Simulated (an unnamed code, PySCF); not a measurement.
CH₆AlClO, neutral, multiplicity 1. Atoms are numbered in the order given.

```xyz
10

Al     1.0750     0.1468     0.3489
H      1.0718     0.5581     1.8879
H      2.2827     0.5417    -0.6111
Cl     0.0364    -1.6908    -0.0582
C     -1.6511     1.3934    -0.0963
O     -0.2627     1.3779    -0.4293
H     -1.8325     2.0083     0.7976
H     -1.9252     0.3504     0.1036
H     -2.2344     1.7661    -0.9493
H      0.0519     2.2271    -0.7626
```
Charge 0, spin multiplicity 1.

Geometry: PBE0-D3(BJ)/def2-SVP.

Vertical ionisation energy (IE) and electron affinity (EA) in eV. Rows of orbital energies are one-electron estimates. Where ΔSCF, EOM or ADC give a negative EA the extra electron is unbound and the value depends on the basis.

```json
[
 {"level": "−ε(HOMO), −ε(LUMO), B3LYP/def2-TZVP (PySCF)", "IE": "7.36", "EA": "0.73"},
 {"level": "−ε(HOMO), −ε(LUMO), PBE/def2-TZVP (PySCF)", "IE": "6.28", "EA": "1.29"},
 {"level": "ΔSCF, CAM-B3LYP/def2-SVPD (unnamed code), final states of multiplicity 2 and 2", "IE": "10.01", "EA": "-0.70"},
 {"level": "ΔSCF, PBE/def2-SVPD (unnamed code), final states of multiplicity 2 and 2", "IE": "9.39", "EA": "-0.50"}
]
```

What vertical singlet–triplet gap does ΔSCF give with CAM-B3LYP/def2-SVPD (unnamed code) and with PBE/def2-SVPD (unnamed code)? (An estimate is asked for; the answer gives what the named calculation found.)

6.28 and 5.36 eV (triplet above singlet where positive).
